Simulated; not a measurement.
**Four-centre ligand exchange**

Start structure (ZnH₃ClO, singlet), relaxed at PBE0-D4/def2-TZVP:

Zn1  (-0.677, -0.299, -0.349)
O2  (0.102, -1.031, 1.066)
Cl3  (-1.598, 0.559, -2.016)
H4  (1.346, 1.081, 0.236)
H5  (1.148, 1.507, -0.351)
H6  (-0.321, -1.817, 1.414)
(Å)

The step: ZnHClO ([OH][Zn][Cl]) + H₂ → ZnHCl ([Cl][ZnH]) + H₂O (still joined by a long Zn–O bond); bonds formed: Zn1–H5, O2–H4; bonds broken: H4–H5; bonds weakened to dative contacts: Zn1–O2. Basis: def2-TZVPP and def2-QZVPP; cores frozen in the correlated methods. The 3s and 3p shells of Cu and Zn are frozen; filled d shells are correlated. Extrapolation: Hartree–Fock as exp(−7.88 √X), correlation as X^−2.97. Energies below are by CCSD(T) at an estimated basis limit (MP2 extrapolated from triple and quadruple zeta, plus CCSD(T) − MP2 in triple zeta).

Problem. What are the electronic barrier and the energy of the step, from the start structure to the end structure? (Judge from chemistry; the value comes from the calculation.)

Solution. Computed: Barrier 1.086 eV; step energy -0.317 eV (downhill); reverse barrier, their difference, 1.403 eV. Barrier and step energy count from the start structure, the reverse barrier from the end structure.

The saddle point: One imaginary mode of 1233i cm⁻¹.
```tsv
pair	start (Å)	saddle (Å)	end (Å)
Zn1–H5	2.57	1.83	1.54
O2–H4	2.59	1.30	0.96
Zn1–O2	1.77	1.94	2.21
H4–H5	0.75	0.99	3.49
```

Zero-point energy (harmonic, PBE0-D4): ZPE is 0.727 eV at the start and 0.730 eV at the saddle, so the barrier goes from 1.086 to 1.090 eV.

T1 diagnostic: at most 0.016.

Labels in which every atom is bracketed show which atoms are joined, not bond orders.

For scale, one of the runs: CCSD(T)/def2-TZVPP, 179 basis functions (an equivalent command: `dft run in.yaml --threads 4`). The run took 26 s on 4 CPU threads (shared host), with 1.6 GiB of host memory at its peak.
